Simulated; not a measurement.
Task: Species: the neptunium ion Np69+. Configuration: [Ar] 3d6. Calculated with a radial shooting solver on a logarithmic mesh with Libxc functionals: Dirac Kohn-Sham, BLYP, spin-unpolarised, spherical densities, point nucleus; open shells fill j = l - 1/2 first.

Spin-orbit splittings of the eigenvalues, e(l+1/2) - e(l-1/2), with zeta = 2 splitting/(2l+1) and mean radii in bohr:

| shell | occ. | splitting (eV) | zeta (eV) | <r> j=l-1/2 | <r> j=l+1/2 |
|---|---|---|---|---|---|
| 2p | 6 | 4081 | 2720 | 0.04472 | 0.05496 |
| 3p | 6 | ? | ? | 0.1307 | 0.1471 |
| 3d | 6 | 215.4 | 86.17 | 0.1258 | 0.1306 |
| 4p | 0 | 377.0 | 251.3 | 0.2651 | 0.2886 |

Estimate the 3p splitting.

Result: 1028 eV (zeta = 685.3 eV).

The run behind this took 0.13 s of wall time on one thread (processor not recorded).
